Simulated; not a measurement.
C2+, configuration [He] 2s2 (the NIST ground configuration). Calculated with a radial shooting solver on a logarithmic mesh with Libxc functionals: scalar-relativistic Kohn-Sham, BLYP, spin-unpolarised, spherical densities, finite nucleus; Fermi nuclear charge, rms radius 2.4702 fm.

Radial electron density D(r) = 4 pi r^2 rho(r):

```
   r/bohr * D(r) (the largest magnitude, 6.3, reaches the edge; | marks zero)
  0.01249 | *
  0.01385 | *
  0.01525 |  *
  0.01692 |  *
  0.01863 |   *
  0.02067 |    *
  0.02293 |     *
  0.02525 |      *
  0.02801 |       *
  0.03083 |        *
  0.03421 |          *
  0.03766 |            *
  0.04179 |              *
    0.046 |                 *
  0.05104 |                   *
  0.05664 |                      *
  0.06234 |                         *
  0.06917 |                             *
  0.07614 |                                *
  0.08449 |                                    *
    0.093 |                                        *
   0.1032 |                                            *
   0.1136 |                                               *
    0.126 |                                                  *
   0.1399 |                                                    *
    0.154 |                                                     *
   0.1708 |                                                      *
    0.188 |                                                     *
   0.2086 |                                                    *
   0.2297 |                                                 *
   0.2548 |                                             *
   0.2805 |                                        *
   0.3113 |                                   *
   0.3454 |                             *
   0.3802 |                        *
   0.4218 |                  *
   0.4643 |              *
   0.5152 |           *
   0.5672 |         *
   0.6293 |         *
   0.6927 |         *
   0.7686 |          *
   0.8529 |           *
   0.9388 |            *
    1.042 |             *
    1.147 |             *
    1.272 |            *
    1.401 |           *
    1.554 |         *
    1.711 |       *
    1.898 |     *
    2.106 |   *
    2.318 |  *
    2.572 |*
    2.832 |*
    3.142 *
    3.459 *
    3.838 *
    4.224 *
    4.687 *
```

D(r) has 2 maxima, at r = 0.171, 1.11 bohr, and minima at 0.645 bohr, inside which lie 2.07 electrons.

Timing: the run behind this took 0.04 s of wall time on one thread (processor not recorded).
